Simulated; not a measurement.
Es XXXVIII, configuration [Kr] 4d10 4f14 5s2 (the NIST ground configuration). All-electron calculation, Dirac Kohn-Sham, PBE, spin-unpolarised, spherical densities, point nucleus. Program: a radial shooting solver on a logarithmic mesh with Libxc functionals.

Normalised radial functions P(r) = r R(r) (large component), r in bohr:

r,4p1/2,4d3/2,4d5/2
0.001106,0.0910,0.0003,0.0001
0.00144,0.1139,0.0006,0.0001
0.00186,0.1426,0.0010,0.0003
0.002422,0.1812,0.0017,0.0006
0.003129,0.2299,0.0030,0.0012
0.004074,0.2951,0.0055,0.0025
0.005263,0.3760,0.0098,0.0052
0.006853,0.4801,0.0181,0.0106
0.008852,0.6002,0.0326,0.0209
0.01153,0.7363,0.0596,0.0414
0.01489,0.8604,0.1057,0.0783
0.01939,0.9401,0.1864,0.1463
0.02504,0.9105,0.3125,0.2575
0.03261,0.6931,0.5069,0.4363
0.04212,0.2486,0.7576,0.6777
0.05485,-0.4136,1.0404,0.9669
0.07085,-1.0545,1.2340,1.1932
0.09226,-1.3335,1.1710,1.1953
0.1192,-0.8808,0.6839,0.7868
0.154,0.2766,-0.2321,-0.0726
0.2005,1.6060,-1.3151,-1.1640
0.259,2.2119,-1.9774,-1.9042
0.3372,1.8287,-1.8985,-1.9240
0.4356,0.9841,-1.2538,-1.3265
0.5672,0.3187,-0.5376,-0.5953
0.7326,0.0604,-0.1448,-0.1684
0.954,0.0052,-0.0197,-0.0243
1.232,0.0002,-0.0013,-0.0017
1.605,0.0000,0.0000,0.0000

4p1/2: eigenvalue -2804.0 eV, 2 radial nodes at r = 0.0468, 0.146 bohr, <r> = 0.278 bohr, 90 % of the charge inside 0.402 bohr. 4d3/2: eigenvalue -2149.9 eV, 1 radial node at r = 0.145 bohr, <r> = 0.306 bohr, 90 % of the charge inside 0.451 bohr. 4d5/2: eigenvalue -2083.7 eV, 1 radial node at r = 0.151 bohr, <r> = 0.316 bohr, 90 % of the charge inside 0.465 bohr.

Run time: the calculation behind this took 0.15 s (wall time) on one thread (processor not recorded).
